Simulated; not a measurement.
The numbers below are computed, except where a source is named.
Ionisation of Rf2+, [Rn] 5f14 7s2, to Rf3+, [Rn] 5f14 7s1, under several functionals. Dirac Kohn-Sham, spin-unpolarised, spherical densities, finite nucleus; a radial shooting solver on a logarithmic mesh with Libxc functionals.

| functional | E(Rf2+) (hartree) | Exc (hartree) | IE (eV) | -e(HOMO) (eV) | <r> HOMO (bohr) | IE error (eV) |
|---|---|---|---|---|---|---|
| XLYP | -38715.5390 | -608.4306 | 24.162 | 20.287 | 2.841 | +0.322 |
| HCTH/407 | -38730.3691 | -623.7685 | 23.996 | 20.240 | 2.844 | +0.156 |
| LDA (Slater exchange, VWN5 correlation) | -38693.7153 | -586.4298 | 24.461 | 20.626 | 2.818 | +0.621 |
| BLYP | -38713.8214 | -606.6979 | 24.139 | 20.272 | 2.838 | +0.299 |
| Wu-Cohen GGA | -38710.0390 | -602.8978 | 24.097 | 20.359 | 2.821 | +0.257 |
| revPBE | -38712.9929 | -605.8804 | 23.911 | 20.157 | 2.839 | +0.071 |

NIST Atomic Spectra Database: 23.84 eV (theoretical). Closest: revPBE. The Delta-SCF values span 0.55 eV, the total energies 36.65 hartree. The highest occupied level is 7s1/2. Spin polarisation and multiplet splitting are left out, so open shells lie too high by an amount that depends on their filling.

Beside tabulated values, note that spin-unpolarised runs miss the spin-polarisation part of the exchange energy of open shells.

Run times: 12 timed runs behind this needed 0.21 to 0.22 s of wall time each (median 0.21 s), on one thread (processor not recorded).
